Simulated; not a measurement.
Reactions of `[F][GeH2][SiH2][SiH3]`.

Gas-phase electronic energies from the program, PBE0-D4/def2-TZVP geometries. CCSD(T)/CBS is the MP2 limit (def2-TZVPP, def2-QZVPP) plus CCSD(T) − MP2 in def2-TZVPP, frozen cores. This one scheme is used for every species. For Br, Ge outer-core shells are correlated without core-valence functions, which leaves a few kJ/mol of doubt a bond. Scalar relativity is left out up to krypton. One conformer a species, not always the lowest.

Problem. Order these by ΔE at CCSD(T)/CBS, lowest first. (An estimate is asked.)
A. `[F][GeH2][SiH2][SiH3]` + `BO` → `BO[SiH2][GeH2][F]` + SiH₄
B. `[F][GeH2][SiH2][SiH3]` + `O[SiH2]O` → `O[SiH2]O[SiH2][SiH3]` + `[F][GeH3]`
C. `[F][GeH2][SiH2][SiH3]` + `BNC` → `BN(C)[SiH2][SiH3]` + `[F][GeH3]`
D. `[F][GeH2][SiH2][SiH3]` → `[F][GeH2][SiH3]` + `[SiH2]`
E. `[F][GeH2][SiH2][SiH3]` + HBr → `[SiH3]Br` + `[F][GeH2][SiH3]`
F. `[F][GeH2][SiH2][SiH3]` + BH₃ → `[BH2][GeH2][SiH2][SiH3]` + H–F
G. `[F][GeH2][SiH2][SiH3]` + `[CH2]1[NH][AlH]1` → `[SiH3][SiH2][N]1[CH2][AlH]1` + `[F][GeH3]`

Solution. E (-19.7 kcal/mol), B (-17.7 kcal/mol), A (-15.2 kcal/mol), G (-11.1 kcal/mol), C (-3.2 kcal/mol), F (+9.8 kcal/mol), D (+58.6 kcal/mol).

Largest T1 diagnostic: 0.015, for `[CH2]1[NH][AlH]1`.

Wall-clock times of runs on species here (2 to 15 atoms): PBE0-D4/def2-TZVPP single point (18 runs), 0.15 to 4.8 s each; MP2/def2-QZVPP single point (11 runs), 4.6 to 40 s each. They ran on 2 to 4 threads of various AMD EPYC, Arm Neoverse and Intel Xeon processors (where recorded). Some hosts were shared, so the times are rough. The program was a development build.
